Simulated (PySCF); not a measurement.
Positional isomers: trisilane methoxy+trifluoromethyl. Gas-phase values, no solvent. One relaxed conformer stands for each flexible species; it need not be the lowest. Strings in code marks are SMILES.

Calculation: B3LYP-D3(BJ)/def2-TZVP // B3LYP-D3(BJ)/def2-SVP (PySCF 2.14.0). B3LYP has the VWN-RPA correlation part, as in Gaussian. Excitations are Tamm–Dancoff values on a coarser integration grid. The basis has no diffuse functions, so Rydberg states are missing or too high.

```json
[
 {"species": "`CO[SiH2][SiH2][SiH2]C(F)(F)F`", "S1–T1 gap (TDA) (eV)": "0.53", "HOMO (eV)": "-7.64", "S1 oscillator strength": "?"},
 {"species": "`FC([Si@H]([SiH3])[SiH2]OC)(F)F` (C–O–Si–Si torsion -177°, O–Si–Si–Si torsion 25°)", "S1–T1 gap (TDA) (eV)": "0.73", "HOMO (eV)": "-7.95", "S1 oscillator strength": "?"},
 {"species": "`FC(F)(F)[Si@@H](OC)[SiH2][SiH3]` (C–O–Si–Si torsion -180°, O–Si–Si–Si torsion 65°)", "S1–T1 gap (TDA) (eV)": "?", "HOMO (eV)": "-7.95", "S1 oscillator strength": "0.011"},
 {"species": "`FC(F)([SiH2][Si@@H](OC)[SiH3])F` (C–O–Si–Si torsion 63°, Si–Si–Si–C torsion -44°)", "S1–T1 gap (TDA) (eV)": "0.57", "HOMO (eV)": "-7.52", "S1 oscillator strength": "0.025"},
 {"species": "`CO[Si]([SiH3])([SiH3])C(F)(F)F` (C–O–Si–Si torsion 175°)", "S1–T1 gap (TDA) (eV)": "0.65", "HOMO (eV)": "-7.75", "S1 oscillator strength": "0.022"}
]
```

Task: Some entries are withheld; supply them.

Result: 
- `CO[SiH2][SiH2][SiH2]C(F)(F)F`, S1 oscillator strength: 0.035
- `FC([Si@H]([SiH3])[SiH2]OC)(F)F` (C–O–Si–Si torsion -177°, O–Si–Si–Si torsion 25°), S1 oscillator strength: 0.084
- `FC(F)(F)[Si@@H](OC)[SiH2][SiH3]` (C–O–Si–Si torsion -180°, O–Si–Si–Si torsion 65°), S1–T1 gap (TDA) (eV): 0.56
